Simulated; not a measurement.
Basis sets compared for Mn(nacnacMe)2 (C₁₄H₂₆MnN₄). Charge 0, multiplicity 6. Geometry PBE-D4/def2-SVP. The program on 2 threads of AMD EPYC 7R13 on a shared host and a share (18 GiB) of an NVIDIA H100 80GB HBM3; times are rough, and most runs start from earlier orbitals.

```csv
atom,x (Å),y (Å),z (Å)
Mn1,0.000,-0.002,-0.016
N2,-2.050,0.139,-0.191
C3,-2.599,1.449,-0.502
C4,-2.875,-0.903,-0.030
C5,-4.370,-0.692,-0.177
C6,-2.448,-2.224,0.272
C7,-1.142,-2.748,0.464
C8,-1.046,-4.229,0.779
N9,-0.018,-2.024,0.386
C10,1.268,-2.668,0.601
H11,-3.166,1.468,-1.463
H12,-1.772,2.181,-0.596
H13,-3.290,1.832,0.286
H14,-4.743,0.059,0.551
H15,-4.623,-0.301,-1.185
H16,-4.930,-1.632,-0.021
H17,-3.258,-2.958,0.372
H18,-2.044,-4.702,0.814
H19,-0.547,-4.400,1.756
H20,-0.436,-4.762,0.020
H21,1.477,-3.481,-0.134
H22,1.366,-3.118,1.616
H23,2.076,-1.916,0.497
N24,0.937,1.203,1.371
C25,0.480,1.107,2.747
C26,1.929,2.047,1.060
C27,2.557,2.885,2.157
C28,2.454,2.220,-0.248
C29,2.093,1.600,-1.474
C30,2.868,2.033,-2.705
N31,1.128,0.680,-1.601
C32,0.840,0.117,-2.910
H33,1.281,0.780,3.452
H34,-0.336,0.359,2.811
H35,0.077,2.069,3.142
H36,1.800,3.528,2.655
H37,2.992,2.244,2.953
H38,3.358,3.537,1.764
H39,3.268,2.953,-0.325
H40,3.637,2.786,-2.457
H41,2.192,2.468,-3.472
H42,3.370,1.168,-3.188
H43,1.709,-0.425,-3.353
H44,0.525,0.885,-3.656
H45,0.010,-0.612,-2.821
```

Single mean-field runs in def2-SVP, def2-TZVP are fitted with def2-universal-jkfit.

Binding counts from free atoms (Mn sextet, N quartet, C triplet, H doublet) in the same basis, without a counterpoise term.

```tsv
level	functions	energy (Eh)	HOMO (eV)	LUMO (eV)	binding per atom (eV)	wall time
PBE-D4/def2-SVP	413	-1917.3491	-2.96	-1.85	4.50	7.5 s
PBE0-D4/def2-SVP	413	-1917.4633	-4.51	-0.72	4.41	9 s
```

(1) Estimate the rows for PBE-D4/def2-TZVP (with forces), PBE0-D4/def2-TZVP (with forces).

Results:

(1) 
```csv
level,functions,energy (Eh),HOMO (eV),LUMO (eV),binding per atom (eV),wall time
PBE-D4/def2-TZVP (with forces),759,-1918.3265,-3.16,-2.17,4.44,10 s
PBE0-D4/def2-TZVP (with forces),759,-1918.4212,-4.65,-0.98,4.34,8.5 s
```
